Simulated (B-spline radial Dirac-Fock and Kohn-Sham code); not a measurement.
**Two-hole binding energies of Fr⁺**

System: Fr⁺ in the configuration [Xe] 4f14 5d10 6s2 6p6, inside a Watson sphere of charge -1 and radius 1.8 Å (a model of the Madelung potential; inside it an electron's potential energy is raised by 8.0 eV).

These are calculated numbers from a radial atomic solver; the model is Dirac-Fock energy differences between relaxed states, corrected for Breit and QED terms. U is the two-hole binding energy less the two single-hole energies, the effective repulsion of the holes after relaxation. Each two-hole energy is an average over J within one jj subconfiguration.

```
          holes  E(a) (eV)  E(b) (eV)  E(ab) (eV)  U (eV)
           1s⁻²   101128.9   101128.9    204082.6  1824.8
           2s⁻²    18644.9    18644.9     37578.2   288.4
   2s⁻¹ 2p1/2⁻¹    18644.9    17905.2     36828.1   278.0
   2s⁻¹ 2p3/2⁻¹    18644.9    15029.9     33924.2   249.4
2p1/2⁻¹ 2p3/2⁻¹    17905.2    15029.9     33242.5   307.5
   2p1/2⁻¹ 3s⁻¹    17905.2     4659.2     22682.8   118.4
2p1/2⁻¹ 3d3/2⁻¹    17905.2     3136.5           ?       ?
   2p3/2⁻¹ 3s⁻¹    15029.9     4659.2     19803.3   114.2
2p3/2⁻¹ 3d5/2⁻¹    15029.9     3001.3     18149.0   117.7
        3p1/2⁻²     4326.9     4326.9      8748.2    94.5
        3d3/2⁻²     3136.5     3136.5      6367.0    94.0
        4d3/2⁻²      607.9      607.9      1250.9    35.1
4d3/2⁻¹ 4d5/2⁻¹      607.9      576.7      1219.9    35.3
        5d5/2⁻²      60.74      60.74       137.7    16.2
```

Question: Give the missing two-hole energy and U.

Answer: E(ab) = 21166.1 eV and U = 124.4 eV.
